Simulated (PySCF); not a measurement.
H$_{3}$Al, charge -1, doublet, at a GFN2-xTB geometry (such geometries of metal compounds can be far from the true shape) (a state made from the parent by changing its charge; the spin is typed, not shown lowest).

The PySCF input:
```python
from pyscf import gto, scf, dft, solvent

mol = gto.Mole()
mol.atom = '''
    Al   -0.130447   -0.018369    0.055497
    H     1.178982   -0.350563    1.059666
    H     0.258353    1.528535   -0.482308
    H     0.258476   -0.939168   -1.298822
'''
mol.basis = 'def2-svp'
mol.charge = -1
mol.spin = 1
mol.verbose = 3
mol.build()

mf = dft.UKS(mol)
mf.xc = 'pbe'
mf = mf.PCM()
mf.with_solvent.method = 'IEF-PCM'
mf.with_solvent.eps = 8.93
mf.kernel()
```

Task: What is the computed total energy (PBE/def2-SVP, IEF-PCM(dichloromethane) run with PySCF)?

Result: -244.0489 Eh

Task: Predict the nuclear repulsion energy from PBE/def2-SVP, IEF-PCM(dichloromethane).

Result: 12.8716 Eh

Task: Predict the <S^2> from PBE/def2-SVP, IEF-PCM(dichloromethane).

Result: 0.751

Task: Estimate the HOMO energy that PBE/def2-SVP, IEF-PCM(dichloromethane) returns for this input.

Result: -3.04 eV

Task: What Mulliken (on the basis functions themselves) charges in atom order does PBE/def2-SVP, IEF-PCM(dichloromethane) give?

Result: Al1 -0.21, H2 -0.26, H3 -0.26, H4 -0.26

Task: What is the computed number of basis functions (PBE/def2-SVP, IEF-PCM(dichloromethane))?

Result: 33

These values belong to the state on which the SCF converged, which isn't shown to be the lowest.
